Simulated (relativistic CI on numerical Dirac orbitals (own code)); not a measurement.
## At XV: computed level list

Calculated at this level of theory: Dirac-Coulomb-Breit CI, separate exchange-only KLI orbitals for each configuration, model QED, unscaled Slater integrals (own radial code, finite nucleus).

Configurations in the expansion (outside the closed core [Kr] 4d10 4f14): 5s2 5p6 5d3, 5s2 5p6 5d2 5f, 5s2 5p5 5d4, 5s2 5p6 5d2 6s, 5s2 5p6 5d2 6p, 5s2 5p6 5d2 5g, 5s 5p6 5d4, 5s2 5p6 5d 5f 6s, 5s2 5p6 5d 6s 6p, 5s2 5p6 5d2 6d, 5s2 5p6 5d 5f2, 5s2 5p6 5f3, 5s2 5p6 5f2 6s, 5s2 5p6 5f2 6p, 5s2 5p6 5f2 5g, 5s2 5p6 5d 6s2, 5s2 5p6 5f 6s2, 5s2 5p6 6s2 6p, 5s2 5p6 5g 6s2, 5s2 5p6 5d 5f 6p, 5s2 5p6 5f 6s 6p, 5s2 5p6 5f 6p2, 5s2 5p6 5f 5g 6p, 5s2 5p6 5d 6p2, 5s2 5p6 6s 6p2, 5s2 5p6 6p3, 5s2 5p6 5g 6p2, 5s2 5p6 5d 5g2, 5s2 5p6 5f 5g2, 5s2 5p6 5g2 6s, 5s2 5p6 5g2 6p, 5s2 5p6 5g3. Double excitations out of closed p, d and f shells are left out; levels of such configurations are missing from the list, as are those of other unlisted configurations, and high levels can miss mixing partners. These lack a partner that the ground configuration has and come out too high: 5s2 5p6 5d2 6d.

The lowest level is 5s2 5p6 5d3 4F_3/2, with 60 % of that term; Hund's rules for 5s2 5p6 5d3 give 4F with J = 3/2, in agreement.

```csv
No.,Configuration,Term,J,E (eV),%,Landé g
1,5s2 5p6 5d3,4F,3/2,0.0000,60,0.620
2,5s2 5p6 5d3,4F,5/2,3.8197,88,1.048
3,5s2 5p6 5d3,4P,3/2,5.1133,42,1.265
4,5s2 5p6 5d3,4F,7/2,5.5017,55,1.103
5,5s2 5p6 5d3,4P,1/2,5.9157,63,1.941
6,5s2 5p6 5d3,2G,9/2,5.9760,43,1.093
7,5s2 5p6 5d3,4P,5/2,9.0310,69,1.443
8,5s2 5p6 5d3,2G,7/2,9.5739,52,1.051
9,5s2 5p6 5d3,4F,9/2,10.2268,53,1.134
10,5s2 5p6 5d3,4P,3/2,10.9143,41,1.153
11,5s2 5p6 5d3,2P,1/2,11.3777,63,1.393
12,5s2 5p6 5d3,2H,11/2,12.2051,100,1.090
13,5s2 5p6 5d3,2D,5/2,12.3962,72,1.155
14,5s2 5p6 5d3,2F,5/2,13.0633,53,1.082
15,5s2 5p6 5d3,2F,7/2,13.7022,87,1.114
16,5s2 5p6 5d3,2G,9/2,15.6657,56,1.124
17,5s2 5p6 5d3,2P,3/2,15.7457,47,1.119
18,5s2 5p6 5d3,2D,3/2,18.8059,84,0.903
19,5s2 5p6 5d3,2D,5/2,20.1652,68,1.155
20,5d2(3F) 6s,4F,3/2,66.2468,83,0.474
21,5d2(3F) 6s,4F,5/2,66.8742,50,1.022
22,5d2(3P) 6s,4P,1/2,70.1695,68,2.276
23,5d2(3F) 6s,4F,7/2,71.1960,88,1.224
24,5d2(3F) 6s,4F,5/2,71.7875,47,0.988
25,5d2(3P) 6s,4P,3/2,73.2128,78,1.516
26,5d2(3P) 6s,4P,5/2,73.2324,50,1.315
27,5d2(3F) 6s,4F,9/2,73.4234,60,1.244
28,5p5 5d4(3P),4P°,3/2,73.8714,21,1.654
29,5d2(3P) 6s,2P,3/2,74.1128,44,1.149
30,5d2(1G) 6s,2G,7/2,74.3214,56,1.000
```

Energies count from the lowest computed level; ° marks odd parity. Percentages are summed over parent terms; the parents shown are those of the largest component, closed shells are left out there.

The mean weight of the leading LS term, summed over parents, in these 30 levels is 61 %, and that of the leading jj configuration (from the same eigenvectors) 89 %, so jj coupling describes them better and the LS labels are nominal.

At this charge energies of transitions that change n are usually good to better than 1 %, and those within a shell (Δn = 0) to a few per cent. Terms inside the open d or f shell come out 10 to 20 % too wide with unscaled integrals. Levels and lines within the n = 5 or 6 shells can be off by up to 10 % or somewhat more, and those that change n by about 2 %, since core polarisation is missing.

LS names give the leading component of a level, which can be under half, so a name can repeat, a term be missing and a line seem to break the LS rules.

Cost: the run behind this needed 5.5 s of wall time on one thread of Arm Neoverse N1. The host was shared with other jobs.
